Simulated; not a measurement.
Results at the PBE0-D4/def2-TZVP geometry: HOMO–LUMO gap (PBE0/def2-TZVPP) 7.17 eV; size of the dipole moment (ωB97M-V/def2-TZVPP) 3.37 D; HOMO energy (PBE0/def2-TZVPP) -8.27 eV.

Each molecule was computed in one conformer, which needn't be the lowest.

Question: Which molecule gave them?
A. `CC(C)(C)[CH2][Ga]([Cl])[Cl]`
B. `CC(C)[O][Ga]([Br])[O][SiH3]`
C. `[OH][Ga]([Cl])[Cl]`
D. `C[N](C)[Ga]([NH2])[SH]`

Answer: A. The others give `[OH][Ga]([Cl])[Cl]`: 7.85, 1.42, -9.41; `C[N](C)[Ga]([NH2])[SH]`: 6.10, 1.88, -6.14; `CC(C)[O][Ga]([Br])[O][SiH3]`: 6.90, 1.44, -8.26.

Wall time of a run on species here: PBE0-D4/def2-TZVP vibrational analysis, 2.8 min. It ran on 2 threads (processor not recorded). Development build of the program.
